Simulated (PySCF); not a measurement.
Screening by computed properties: pick the candidate that meets the target.

Each SMILES stands for a single optimised conformer of the isolated species, non-relativistic unless stated; the electronic structure was computed with PySCF and density fitting.

Dipoles, sizes and rotational constants follow the conformer. The torsions of the flexible species, by atom-mapped SMILES:
- `[CH2:1]=[CH:2][N:3]1[C@@H:4]([CH3:5])[CH2:6][Si@@H:7]1[SiH3:8]`: C1–C2–N3–C4 -177°
- `[NH2:1][CH2:2][C:3]1=[C:4]([CH2:5][SiH3:6])[CH2:7][SiH2:8]1`: N1–C2–C3–C4 -147°, C3–C4–C5–Si6 87°, H–N1–C2–C3 180°, H–N1–C2–C3 61°
- `[CH3:1][O:2][c:3]1[cH:4][n:5]([SiH:6]([CH3:7])[CH3:8])[n:9][n:10]1`: C1–O2–C3–C4 180°, C4–N5–Si6–C7 -119°
- `[F:1][C@:2]1([Cl:3])[CH:4]=[C:5]1[CH2:6][Cl:7]`: C4–C5–C6–Cl7 0°
- `[CH3:1][O:2][C:3](=[O:4])[O:5][C@H:6]1[CH2:7][CH2:8][SiH2:9]1`: C1–O2–C3–O4 -1°, O2–C3–O5–C6 -178°, C3–O5–C6–C7 88°
- `[F:1][C:2]([F:3])([F:4])[C@@H:5]1[CH2:6][CH2:7][SiH2:8]1`: F1–C2–C5–C6 55°
- `[CH2:1]=[CH:2][P@H:3](=[O:4])[CH2:5][S:6][CH3:7]`: C1–C2–P3–O4 3°, C2–P3–C5–S6 -163°, P3–C5–S6–C7 -78°

The conformers of `CC[C@H]1OC(=O)OC[SiH2]1` aren't listed.

Question: Wanted: HOMO energy between -7.9 eV and -6.5 eV (PBE0/pcSseg-1) and HOMO–LUMO gap below 7.6 eV (PBE0/pcSseg-1), at GFN2-xTB geometries. Which candidate meets both?
A. `F[C@]1(Cl)C=C1CCl`
B. `NCC1=C(C[SiH3])C[SiH2]1`
C. `FC(F)(F)[C@@H]1CC[SiH2]1`
D. `[SiH3][Si@@H]1N([C@@H](C)C1)C=C`
E. `CC[C@H]1OC(=O)OC[SiH2]1`
F. `C1C[C@@H]([SiH2]1)OC(OC)=O`
G. `COc1cn([SiH](C)C)nn1`

Answer: B. Computed values:
| species | HOMO energy | HOMO–LUMO gap |
| --- | --- | --- |
| FC(F)(F)[C@@H]1CC[SiH2]1 | -8.56 eV | 8.51 eV |
| F[C@]1(Cl)C=C1CCl | -8.25 eV | 7.42 eV |
| C1C[C@@H]([SiH2]1)OC(OC)=O | -7.97 eV | 8.11 eV |
| CC[C@H]1OC(=O)OC[SiH2]1 | -7.84 eV | 7.86 eV |
| NCC1=C(C[SiH3])C[SiH2]1 | -6.57 eV | 6.65 eV |
| COc1cn([SiH](C)C)nn1 | -6.43 eV | 6.36 eV |
| [SiH3][Si@@H]1N([C@@H](C)C1)C=C | -5.65 eV | 4.90 eV |

Question: Wanted: dipole moment below 1 D (PBE0/pcSseg-1) and smallest rotational constant below 0.8 GHz (GFN2-xTB), at GFN2-xTB geometries. Which candidate meets both?
A. `C1[Si@@H](N(C=C)[C@H]1C)[SiH3]`
B. `C=C[P@H](=O)CSC`
C. `COC(=O)O[C@H]1CC[SiH2]1`
D. `COc1cn([SiH](C)C)nn1`

Answer: C. Computed values:
```
                       species  dipole moment  smallest rotational constant
       COC(=O)O[C@H]1CC[SiH2]1         0.70 D                     0.611 GHz
C1[Si@@H](N(C=C)[C@H]1C)[SiH3]         1.67 D                     0.761 GHz
          COc1cn([SiH](C)C)nn1         2.61 D                     0.545 GHz
               C=C[P@H](=O)CSC         2.98 D                     0.855 GHz
```

Cost: 8 timed runs behind this (PBE0/pcSseg-1 NMR shielding; inputs of 10 to 21 atoms) needed 51 s to 2.4 min of wall time each (median 71 s), on one thread of various Arm Neoverse and Intel Xeon processors (where recorded). Some hosts were shared, so the times are rough.
